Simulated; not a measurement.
The numbers below are computed, except where a source is named.
W+, 73 electrons, occupied as [Xe] 4f14 5d4 6s1. Code: a radial shooting solver on a logarithmic mesh with Libxc functionals. Model: Dirac Kohn-Sham, AM05, spin-unpolarised, spherical densities, finite nucleus; open shells fill j = l - 1/2 first; Fermi nuclear charge, rms radius 5.3658 fm.

X-ray form factor f0, the Fourier transform of the density (f0(0) = 73):

| sin(theta)/lambda (1/angstrom) | f0 (electrons) |
|---|---|
| 0.05 | 72.050 |
| 0.1 | 69.547 |
| 0.15 | 66.200 |
| 0.2 | 62.581 |
| 0.25 | 58.978 |
| 0.3 | 55.506 |
| 0.4 | 49.130 |
| 0.5 | 43.609 |
| 0.6 | 38.889 |
| 0.8 | 31.307 |
| 1 | 25.602 |
| 1.25 | 20.639 |
| 1.5 | 17.506 |
| 2 | 13.862 |

Timing: the calculation behind this took 0.18 s of wall time on one thread (processor not recorded).
